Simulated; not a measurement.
Results of a calculation; reference values are marked as such.
Spin polarisation of the 5f9 shell in neutral berkelium. Start: [Rn] 5f(up 4.5, down 4.5) 7s2; electrons of 5f are moved from spin down to spin up, other shells keep equal spins. Level of theory: scalar-relativistic Kohn-Sham, LDA (Slater exchange, Perdew-Wang correlation), spin-polarised, spherical densities, point nucleus (a radial shooting solver on a logarithmic mesh with Libxc functionals).

[
 {"moment (Bohr magnetons)": "0", "E - E(0) (eV)": "0.000", "e(5f up) (eV)": "-3.736", "e(5f down) (eV)": "-3.736", "7s down minus up (eV)": "0.000", "6p down minus up (eV)": "0.000"},
 {"moment (Bohr magnetons)": "1", "E - E(0) (eV)": "-0.126", "e(5f up) (eV)": "-3.980", "e(5f down) (eV)": "-3.474", "7s down minus up (eV)": "0.050", "6p down minus up (eV)": "0.355"},
 {"moment (Bohr magnetons)": "2", "E - E(0) (eV)": "-0.506", "e(5f up) (eV)": "-4.206", "e(5f down) (eV)": "-3.195", "7s down minus up (eV)": "0.100", "6p down minus up (eV)": "0.711"},
 {"moment (Bohr magnetons)": "3", "E - E(0) (eV)": "-1.138", "e(5f up) (eV)": "-4.413", "e(5f down) (eV)": "-2.896", "7s down minus up (eV)": "0.151", "6p down minus up (eV)": "1.067"},
 {"moment (Bohr magnetons)": "4", "E - E(0) (eV)": "-2.023", "e(5f up) (eV)": "-4.601", "e(5f down) (eV)": "-2.579", "7s down minus up (eV)": "0.203", "6p down minus up (eV)": "1.425"},
 {"moment (Bohr magnetons)": "5", "E - E(0) (eV)": "-3.160", "e(5f up) (eV)": "-4.768", "e(5f down) (eV)": "-2.242", "7s down minus up (eV)": "0.256", "6p down minus up (eV)": "1.786"}
]

At moment 5 the spin-polarisation energy is -3.160 eV and the 5f exchange splitting 2.526 eV, that is 0.505 eV per Bohr magneton; E = -I m^2/4 would give I = 0.506 eV.

Time and hardware: 6 timed runs behind this needed 0.42 to 0.43 s of wall time each (median 0.43 s), on one thread (processor not recorded).
